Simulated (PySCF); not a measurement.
Results of a calculation; reference values are marked as such.
**CH9GeO2Si2**

The system: CH9GeO2Si2, a small molecule (built as: Ge site whose three back bonds go to SiH3, OSiH3, OCH3); neutral, doublet. The structure, one conformer, was relaxed in the gas phase by PBE0-D3(BJ)/def2-SVP. No frequency run checks that it is a minimum.

SMILES: C[O][Ge]([SiH3])[O][SiH3]

| atom | x (Å) | y (Å) | z (Å) |
| --- | --- | --- | --- |
| Ge1 | 0.617 | 0.873 | 0.372 |
| Si2 | 2.167 | 1.361 | -1.436 |
| O3 | 0.454 | -0.913 | 0.410 |
| Si4 | 0.078 | -2.152 | 1.444 |
| O5 | -0.945 | 1.454 | -0.278 |
| C6 | -2.163 | 0.779 | -0.132 |
| H7 | 2.172 | 2.837 | -1.653 |
| H8 | 1.743 | 0.651 | -2.680 |
| H9 | 3.526 | 0.905 | -1.019 |
| H10 | 0.199 | -1.715 | 2.871 |
| H11 | -1.325 | -2.611 | 1.209 |
| H12 | 1.007 | -3.296 | 1.206 |
| H13 | -2.869 | 1.168 | -0.882 |
| H14 | -2.062 | -0.310 | -0.284 |
| H15 | -2.609 | 0.946 | 0.866 |

EPR values by unrestricted B3LYP, IGLO-III on C O Si, def2-TZVP-core on Ge, pcH-1 on H (-core: s and p functions uncontracted, three tight s functions added).

Problem. Predict g and the largest hyperfine couplings. Where does the spin sit?

Solution. g = 1.9927, 2.0024, 2.0026. The spin sits on Ge1 (61 %, bonded to 2 O + 1 Si) by Mulliken populations.
| atom | isotope | isotropic (MHz) | dipolar, principal values (MHz) |
| --- | --- | --- | --- |
| Ge1 | 73Ge | -229.9 | -46.2, 22.2, 23.9 |
| Si2 | 29Si | -209.2 | -52.5, 25.2, 27.3 |
| O5 | 17O | -18.4 | -44.9, 22.1, 22.8 |
| H8 | 1H | 46.3 | -3.7, 0.1, 3.6 |
| O3 | 17O | -10.0 | -28.1, 13.9, 14.2 |
| H15 | 1H | 14.2 | -2.2, -1.4, 3.6 |

Problem. How do the isotropic couplings move with BHandHLYP?

Solution. Ge1 -229.9 to -250.0 MHz, Si2 -209.2 to -208.0 MHz, O5 -18.4 to -24.8 MHz, H8 46.3 to 48.2 MHz.

Hyperfine couplings lack scalar relativity, which matters from Cu on.

Run times: of two timed runs behind this (inputs of 15 atoms), the shorter needed 2.5 min of wall time and the longer 2.8 min, on one thread of Intel Xeon 6975P-C. The hosts were shared, so the times are rough.
